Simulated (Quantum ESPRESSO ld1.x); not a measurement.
Values are calculated unless marked as measured or tabulated.
The mendelevium ion Md9+, 92 electrons, occupied as [Rn] 5f6 (the NIST ground configuration). Level of theory: Dirac Kohn-Sham, relativistic LDA (MacDonald-Vosko exchange, VWN5 correlation), spin-unpolarised, spherical densities, point nucleus; open shells fill j = l - 1/2 first (ld1.x of Quantum ESPRESSO 7.5).

Radial electron density D(r) = 4 pi r^2 rho(r):

r (bohr)  D(r) (e/bohr)
0.001802          73.91
0.002081          84.84
0.002403          96.54
0.002775          108.8
0.003205          121.1
0.003701          133.2
0.004274          144.3
0.004936          153.7
0.005701          160.8
0.006584          164.9
0.007604          165.6
0.008781          163.1
0.01014           157.8
0.01171           151.3
0.01353           145.6
0.0155            142.9
0.0179            145.1
0.02067           153.3
0.02387           166.7
0.02757           182.1
0.03184           194.8
0.03677           199.7
0.04246           194.5
0.04904           181.6
0.05664           168.3
0.06541           163.3
0.07554           171.2
0.08724           187.1
0.1007            198.0
0.1164            191.7
0.1344            167.9
0.154             142.3
0.1778            129.3
0.2053            135.6
0.2371            147.5
0.2739            144.6
0.3163            120.4
0.3653            87.74
0.4218            64.02
0.4872            54.87
0.5626            52.58
0.6498            47.95
0.7504            39.13
0.8667            29.70
1.001             22.34
1.156             16.73
1.335             11.66
1.529             7.218
1.766             3.545
2.04              1.351
2.356            0.3842
2.721           0.07812
3.142           0.01085
3.629         0.0009741

D(r) has 4 maxima, at r = 0.00731, 0.0368, 0.103, 0.251 bohr, and minima at 0.0157, 0.0644, 0.181 bohr, inside which lie 2.12, 10.75, 30.22 electrons.

Cost: the run behind this took 0.93 s of wall time on one thread of Intel Xeon at 2.6 GHz. The host was shared, so the time is rough.
